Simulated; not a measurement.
BH6NOSi2. Total charge 0; spin multiplicity 1. The bonds changed during the relaxation, so this is another structure than the one it started from.

```xyz
11

B     0.0735   -1.2451    0.8975
Si    0.5264    0.6476    0.6588
O     1.2638    1.9108    1.3637
N    -0.1654    0.8661   -0.8482
Si   -0.7260   -0.8506   -0.9377
H    -0.7146   -1.4216    1.7915
H     1.0447   -1.9575    0.9146
H     1.3039    2.7663    0.9282
H    -0.2704    1.6201   -1.5078
H    -0.1298   -1.4799   -2.1499
H    -2.2061   -0.8561   -1.1107
```

Question: List the harmonic frequencies (cm⁻¹, unscaled) at PBE0-D4/def2-TZVP. (Estimate.)

Answer: The calculation gave: 76, 155, 235, 361, 390, 398, 518, 563, 641, 643, 679, 696, 741, 749, 752, 803, 955, 966, 985, 1071, 1084, 2197, 2199, 2515, 2580, 3639, 3883.

Question: Is this a minimum?

Answer: Yes, all 27 modes are real.

Question: Give the ideal-gas thermochemistry at 298.15 K and 1 bar (rigid rotor, harmonic oscillator; point group Cs, symmetry number 1).

Answer: Zero-point energy 182.3 kJ/mol; H(298) − E = 203.6 kJ/mol; entropy 343.4 J/(mol·K), of which translation 166.7, rotation 111.9, vibration 64.8; G(298) − E = 101.2 kJ/mol. Modes under 100 cm⁻¹ are hindered rotations or soft bends, so the harmonic entropy is rough.

Question: And at 400, 500, 600, 800 and 1000 K?

Answer: 
```csv
T (K),H − E (kJ/mol),S (J/mol/K),G − E (kJ/mol)
400,217.3,382.7,64.2
500,232.9,417.4,24.2
600,250.0,448.7,-19.2
800,287.6,502.6,-114.5
1000,328.4,548.1,-219.7
```

Wall-clock times of runs on this molecule (11 atoms): PBE0-D4/def2-TZVP relaxation, 26 s; PBE0-D4/def2-TZVP vibrational analysis, 2.3 min. They ran on 4 threads of virtual AMD Turin. The hosts were shared with other jobs. The program was a development build.
